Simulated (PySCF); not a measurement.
Basis-set dependence of population analyses: `C[SiH2][GeH2][CH2]F`

Species: C₂H₉FGeSi.
Atom-mapped SMILES: `[CH3:1][SiH2:2][GeH2:3][CH2:4][F:5]` (hydrogens: H6, H7, H8 on C1; H9, H10 on Si2; H11, H12 on Ge3; H13, H14 on C4)

PBE0 throughout (PySCF), one geometry, spherical d and f functions. The structure is a single PBE0-D3(BJ)/def2-SVP conformer in the gas phase; no vibrational or solvent corrections. The calculation is non-relativistic, for germanium too. Atoms taken as equivalent share a column and are averaged. The first 7 of 9 kinds of atom are listed.

Mulliken charges (e):

```
      basis  functions      C1     Si2     Ge3      C4      F5  H6/H7/H8  H9/H10
     STO-3G         51  -0.392  +0.485  +0.226  -0.169  -0.122    +0.075  -0.117
   pcSseg-0         83  -1.153  +0.449  +0.252  -0.444  -0.375    +0.267  -0.016
      6-31G         85  -0.821  +0.433  +0.303  -0.221  -0.340    +0.200  -0.100
     6-31G*        110  -0.772  +0.373  -0.093  -0.075  -0.333    +0.204  -0.064
    cc-pVDZ        132  -0.272  +0.157  +0.135  +0.036  -0.242    +0.073  -0.037
   def2-SVP        137  -0.367  +0.268  +0.161  +0.052  -0.280    +0.085  -0.056
aug-cc-pVDZ        213  +0.427  -0.443  -0.079  +0.653  -0.415    -0.239  +0.333
  def2-TZVP        232  -0.503  +0.087  +0.053  -0.098  -0.226    +0.150  -0.016
    cc-pVTZ        293  -0.400  +0.127  +0.206  -0.009  -0.228    +0.116  -0.027
```

IAO charges (e):

```
      basis  functions      C1     Si2     Ge3      C4      F5  H6/H7/H8  H9/H10
     STO-3G         51  -0.641  +0.485  +0.489  -0.343  -0.148    +0.132  -0.115
   pcSseg-0         83  -0.687  +0.352  +0.265  -0.226  -0.288    +0.164  -0.058
      6-31G         85  -0.687  +0.365  +0.310  -0.227  -0.299    +0.165  -0.069
     6-31G*        110  -0.693  +0.484  +0.285  -0.181  -0.309    +0.158  -0.103
    cc-pVDZ        132  -0.691  +0.475  +0.315  -0.188  -0.312    +0.157  -0.102
   def2-SVP        137  -0.685  +0.488  +0.319  -0.183  -0.313    +0.154  -0.107
aug-cc-pVDZ        213  -0.704  +0.477  +0.318  -0.191  -0.328    +0.160  -0.101
  def2-TZVP        232  -0.718  +0.509  +0.324  -0.193  -0.327    +0.162  -0.111
    cc-pVTZ        293  -0.716  +0.496  +0.325  -0.195  -0.325    +0.162  -0.107
```

Hirshfeld charges (e):

```
      basis  functions      C1     Si2     Ge3      C4      F5  H6/H7/H8  H9/H10
     STO-3G         51  -0.123  +0.309  +0.171  -0.013  -0.093    +0.013  -0.085
   pcSseg-0         83  -0.193  +0.247  +0.238  -0.051  -0.127    +0.037  -0.076
      6-31G         85  -0.186  +0.215  +0.207  -0.048  -0.126    +0.045  -0.072
     6-31G*        110  -0.186  +0.220  +0.168  -0.043  -0.112    +0.047  -0.074
    cc-pVDZ        132  -0.198  +0.242  +0.210  -0.058  -0.103    +0.044  -0.080
   def2-SVP        137  -0.202  +0.251  +0.212  -0.056  -0.111    +0.044  -0.081
aug-cc-pVDZ        213  -0.216  +0.247  +0.222  -0.069  -0.115    +0.046  -0.077
  def2-TZVP        232  -0.210  +0.244  +0.219  -0.063  -0.115    +0.046  -0.078
    cc-pVTZ        293  -0.209  +0.241  +0.220  -0.067  -0.109    +0.047  -0.077
```

Some averages cover members that differ in this geometry, most widely: H6/H7/H8, Mulliken in aug-cc-pVDZ -0.330 to -0.188; H9/H10, Mulliken in aug-cc-pVDZ +0.306 to +0.360 e.

**Question.** Which scheme is steadiest as the basis changes?

**Answer.** Largest range over the bases for any column: Hirshfeld 0.09 e, IAO 0.22 e, Mulliken 1.58 e. Hirshfeld charges move least and Mulliken charges most, counted in e. Without the minimal STO-3G basis the ranges are Hirshfeld 0.07, IAO 0.16, Mulliken 1.58 e.

**Question.** How much do the charges still move between the two largest bases, def2-TZVP and cc-pVTZ?

**Answer.** At most, over all atoms: Mulliken 0.153 e, IAO 0.014 e, Hirshfeld 0.006 e.

**Question.** What do the same runs give for the total energy, the frontier levels and the dipole moment?

**Answer.** 
```json
{"basis": "STO-3G", "energy (Eh)": "-2517.7930", "HOMO (eV)": "-4.30", "LUMO (eV)": "6.16", "μ (D)": "0.82"}
{"basis": "pcSseg-0", "energy (Eh)": "-2544.2250", "HOMO (eV)": "-8.20", "LUMO (eV)": "0.39", "μ (D)": "1.59"}
{"basis": "6-31G", "energy (Eh)": "-2546.9311", "HOMO (eV)": "-7.81", "LUMO (eV)": "0.64", "μ (D)": "1.68"}
{"basis": "6-31G*", "energy (Eh)": "-2547.0652", "HOMO (eV)": "-7.65", "LUMO (eV)": "0.58", "μ (D)": "1.42"}
{"basis": "cc-pVDZ", "energy (Eh)": "-2547.3479", "HOMO (eV)": "-7.71", "LUMO (eV)": "0.53", "μ (D)": "1.36"}
{"basis": "def2-SVP", "energy (Eh)": "-2546.8895", "HOMO (eV)": "-7.79", "LUMO (eV)": "0.46", "μ (D)": "1.39"}
{"basis": "aug-cc-pVDZ", "energy (Eh)": "-2547.3661", "HOMO (eV)": "-7.80", "LUMO (eV)": "-0.32", "μ (D)": "1.38"}
{"basis": "def2-TZVP", "energy (Eh)": "-2547.4622", "HOMO (eV)": "-7.79", "LUMO (eV)": "0.13", "μ (D)": "1.37"}
{"basis": "cc-pVTZ", "energy (Eh)": "-2547.4958", "HOMO (eV)": "-7.78", "LUMO (eV)": "0.19", "μ (D)": "1.36"}
```

The dipole is fixed by the density alone, so its range of 0.86 D shows that the density itself changes with the basis, not only its division among atoms.

Timing: 9 timed runs behind this (inputs of 14 atoms) took 4.6 to 51 s of wall time each (median 14 s), on one thread of Arm Neoverse V2. For example: PBE0/STO-3G NMR shielding, 4.6 s; PBE0/6-31G NMR shielding, 8.8 s; PBE0/6-31G* NMR shielding, 12 s; PBE0/cc-pVDZ NMR shielding, 16 s; PBE0/aug-cc-pVDZ NMR shielding, 32 s; PBE0/cc-pVTZ NMR shielding, 51 s. This isn't a like-for-like benchmark. The hosts were shared, so the times are rough.
